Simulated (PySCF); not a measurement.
Bonds: Cu1-S2 2.197 Å, Cu1-N11 1.822 Å, S2-C3 1.809 Å, S2-C4 1.808 Å. C3 carries H5, H6, H7; C4 carries H8, H9, H10; N11 carries H12, H13.

- σ from GIAO-B3LYP/pcSseg-1 (pcSseg-2 on Cu)
- geometry: PBE0-D3(BJ)/def2-SVP
- run in PySCF 2.14
- one conformer, rapidly exchanging positions averaged, relativity neglected, gas phase

Shifts are taken against calculated references (same method and geometry level): 13C, 1H vs TMS; 33S vs CS2; 15N vs NH3.

```json
{"atoms": "C3/C4", "nucleus": "13C", "count": "2", "δ (ppm)": "25.4"}
{"atoms": "H5/H6/H7/H8/H9/H10", "nucleus": "1H", "count": "6", "δ (ppm)": "2.21"}
{"atoms": "S2", "nucleus": "33S", "count": "1", "δ (ppm)": "?"}
{"atoms": "N11", "nucleus": "15N", "count": "1", "δ (ppm)": "-19.6"}
{"atoms": "H12/H13", "nucleus": "1H", "count": "2", "δ (ppm)": "?"}
```

Task: Complete the table.

Result: 
- H12/H13: -1.41 ppm, hydrogen on a nitrogen bonded to Cu
- S2: -69 ppm, sulfur bonded to 2 C, Cu

OH and NH positions are those of a molecule without intermolecular hydrogen bonds; in solution they move with solvent, concentration and temperature, and exchange usually removes their couplings. Shifts are as computed, not scaled to solution data. Of 1211 compounds with measured shifts, 218 miss one by over three times the rms of a fit or turn the order of signals round; such compounds aren't used in these exercises. Experimental scales use liquid or dissolved standards, which lie at an offset from isolated NH3 (liquid NH3: subtract about 20 ppm).

Cost: the B3LYP/pcSseg-1 Cu:pcSseg-2 NMR shielding run behind this (13 atoms in its input) took 18 s (wall time) on one thread of Arm Neoverse V2, with a peak memory of 1 GiB. The host was shared with other jobs.
